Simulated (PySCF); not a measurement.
# Magnetic susceptibility: [C8H10F]+, charge +1

Cartesian coordinates in Å; atom numbers follow the order of the lines, from 1:
```xyz
19

C     3.2641   -0.4951   -0.9028
C     2.2896   -0.0263    0.0075
C     1.4247    0.3665    0.7863
C     0.7073    1.1435    1.8305
C    -0.1036    0.0708    1.2531
C    -1.1004    0.3049    0.2398
C    -2.0399   -0.5962   -0.0849
C    -3.1060   -0.3367   -1.0813
F    -2.9277    0.8587   -1.7119
H     2.7908   -1.1826   -1.6103
H     4.0678   -1.0218   -0.3872
H     3.6660    0.3372   -1.4848
H     0.4950    2.1685    1.5503
H     1.1121    1.0229    2.8272
H    -0.1552   -0.8786    1.7767
H    -1.0938    1.2675   -0.2549
H    -2.0893   -1.5636    0.3959
H    -3.1191   -1.1187   -1.8524
H    -4.0925   -0.3117   -0.5974
```

Total charge +1.

Computed, not measured: GIAO PBE0/pcSseg-1 magnetisability, rotational g tensor and spin-rotation constants, non-relativistic, gas phase in PySCF. Geometry: GFN2-xTB.

The bonding changed while the geometry was optimised; results refer to the coordinates, not to the name. For an ion the centre-of-mass motion in the field is neglected.

(1) How diamagnetic is it, and how anisotropic?

(2) Split it along the inertial axes a, b, c into diamagnetic and paramagnetic parts about the centre of mass, with the quadrupole moment.

(3) And the rotational g tensor?

Results:

(1) Isotropic -1256 × 10⁻³⁰ J/T², or -75.6 × 10⁻⁶ cm³/mol; principal values -1451, -1194, -1122 × 10⁻³⁰ J/T², anisotropy 300 × 10⁻³⁰ J/T² (root of half the summed squared differences of the principal values). The susceptibility is in cgs units.

(2) 
| axis | χ (10⁻⁶ cm³/mol) | diamagnetic (10⁻⁶ cm³/mol) | paramagnetic (10⁻⁶ cm³/mol) | summed x² of all electrons (Å²) | quadrupole Θ (D Å) |
| --- | --- | --- | --- | --- | --- |
| a | -75.4 | -558.8 | 483.4 | 362.8 | +22.08 |
| b | -83.1 | -1699.4 | 1616.3 | 93.9 | -4.63 |
| c | -68.4 | -1937.6 | 1869.2 | 37.8 | -17.45 |

Anisotropies 2χaa − χbb − χcc = +0.6 and 2χbb − χaa − χcc = -22.3 × 10⁻⁶ cm³/mol. Θ is traceless in Buckingham's convention.

(3) 
| axis | rotational constant (GHz) | g | nuclear part | electronic part |
| --- | --- | --- | --- | --- |
| a | 2.6685 | +0.0021 | 0.6081 | -0.6060 |
| b | 0.7207 | +0.0085 | 0.5557 | -0.5472 |
| c | 0.6306 | +0.0053 | 0.5591 | -0.5538 |

Asymmetric top; isotopes 12C, 19F, 1H; no vibrational averaging.

The PySCF run behind this (19 atoms in its input) needed 40 s on one thread of Arm Neoverse V1, with a peak memory of 1 GiB. The host was shared, so the time is rough.
